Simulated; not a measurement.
Reactions of ClH$_{5}$OSiSn, SMILES `[SiH3][O][SnH2][Cl]`.

Computed with an electronic-structure code on PBE0-D4/def2-TZVP structures; ΔE is electronic, products minus reactants. CCSD(T)/CBS is the MP2 limit (def2-TZVPP, def2-QZVPP) plus CCSD(T) − MP2 in def2-TZVPP, frozen cores. This one scheme is used for every species. Functionals use def2-TZVPP. Elements past krypton have def2 core potentials. For Ga, Ge, Se, Sn outer-core shells are correlated without core-valence functions, which leaves a few kJ/mol of doubt a bond. Scalar relativity is left out up to krypton. Each species was taken in one conformer, which may not be the lowest.

```json
{"reaction": "`[SiH3][O][SnH2][Cl]` + `[OH][Al]([OH])[Cl]` → `[OH][Al]([Cl])[O][SiH3]` + `[OH][SnH2][Cl]`", "CCSD(T)/CBS(def2) (kJ/mol)": "-3"}
{"reaction": "`[SiH3][O][SnH2][Cl]` + H₂Se → `[Cl][SnH2][SeH]` + silanol", "CCSD(T)/CBS(def2) (kJ/mol)": "-39"}
{"reaction": "`[SiH3][O][SnH2][Cl]` + `N=CO` → `O/C=N/[SiH3]` + `[OH][SnH2][Cl]`", "CCSD(T)/CBS(def2) (kJ/mol)": "?"}
{"reaction": "`[SiH3][O][SnH2][Cl]` + H–F → `F[SiH3]` + `[OH][SnH2][Cl]`", "CCSD(T)/CBS(def2) (kJ/mol)": "-21"}
{"reaction": "`[SiH3][O][SnH2][Cl]` + SiH₄ → `[SiH3][SnH2][Cl]` + silanol", "CCSD(T)/CBS(def2) (kJ/mol)": "?"}
{"reaction": "`[SiH3][O][SnH2][Cl]` + `FCS` → `FC[S][SnH2][Cl]` + silanol", "CCSD(T)/CBS(def2) (kJ/mol)": "-20"}
{"reaction": "`[SiH3][O][SnH2][Cl]` + `[Cl][GaH][Cl]` → `[SiH3][Ga]([Cl])[Cl]` + `[OH][SnH2][Cl]`", "CCSD(T)/CBS(def2) (kJ/mol)": "?"}
{"reaction": "`[SiH3][O][SnH2][Cl]` + `N=C=O` → `O=C=[N][SnH2][Cl]` + silanol", "CCSD(T)/CBS(def2) (kJ/mol)": "-6"}
{"reaction": "`[SiH3][O][SnH2][Cl]` + `[OH][GeH]` → `[SiH3][O][GeH]` + `[OH][SnH2][Cl]`", "CCSD(T)/CBS(def2) (kJ/mol)": "12"}
{"reaction": "`[SiH3][O][SnH2][Cl]` + `O[Si]O` → `O[Si]O[SiH3]` + `[OH][SnH2][Cl]`", "CCSD(T)/CBS(def2) (kJ/mol)": "8"}
```

Q: Fill in the missing values. (Estimate.)

A: Computed: `[SiH3][O][SnH2][Cl]` + `N=CO` → `O/C=N/[SiH3]` + `[OH][SnH2][Cl]`: +57.4 kJ/mol; `[SiH3][O][SnH2][Cl]` + SiH₄ → `[SiH3][SnH2][Cl]` + silanol: +15.4 kJ/mol; `[SiH3][O][SnH2][Cl]` + `[Cl][GaH][Cl]` → `[SiH3][Ga]([Cl])[Cl]` + `[OH][SnH2][Cl]`: +73.8 kJ/mol.

Largest T1 diagnostic: 0.018, for `N=C=O`.

Wall-clock times of runs on species here (2 to 9 atoms): PBE0-D4/def2-TZVPP single point (23 runs), 0.15 to 7 s each on 2 to 4 threads; CCSD(T)/def2-QZVPP single point (11 runs), 0.75 s to 9.2 min each on 2 threads, plus one NVIDIA H100 GPU for 4 of the runs; PBE0-D4/def2-TZVP relaxation (23 runs), 0.76 to 91 s each on 2 to 4 threads, plus one NVIDIA H100 GPU for one of the runs; PBE0-D4/def2-TZVP vibrational analysis (22 runs), 1.2 s to 2.5 min each on 2 to 4 threads, plus one NVIDIA H100 GPU for one of the runs. They ran on various AMD EPYC, Arm Neoverse and Intel Xeon processors (where recorded). Some hosts and some GPUs were shared, and the program was a development build.
